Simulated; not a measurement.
The chlorine ion Cl2+, 15 electrons, occupied as [He] 2s2 2p5.5 3s2 3p3 4f0.5 (fractional occupations, a model configuration). Calculated with a radial shooting solver on a logarithmic mesh with Libxc functionals: scalar-relativistic Kohn-Sham, r2SCAN, spin-polarised, spherical densities, finite nucleus; open shells are filled with parallel spins first; meta-GGA in the generalised Kohn-Sham scheme; Fermi nuclear charge, rms radius 3.3654 fm.

Normalised radial functions P(r) = r R(r), r in bohr:

r	4f up
0.003923	0.0000
0.00519	0.0000
0.006922	0.0000
0.009159	0.0000
0.01212	0.0000
0.01603	0.0000
0.02122	0.0000
0.0283	0.0000
0.03744	0.0000
0.04954	0.0000
0.06555	0.0000
0.08672	0.0000
0.1157	0.0000
0.153	0.0001
0.2025	0.0002
0.2679	0.0004
0.3574	0.0011
0.4728	0.0026
0.6256	0.0059
0.8278	0.0130
1.095	0.0268
1.461	0.0527
1.933	0.0939
2.557	0.1547
3.384	0.2565
4.477	0.3706
5.971	0.4318
7.901	0.3659
10.45	0.1964
13.83	0.0574
18.3	0.0080

4f up: eigenvalue -5.390 eV, 0 radial nodes, <r> = 6.64 bohr, 90 % of the charge inside 9.57 bohr.

Empty levels of this run are not shown, since the potential may be unsettled where no density lies.

Cost: the calculation behind this needed 0.28 s (wall time) on one thread (processor not recorded).
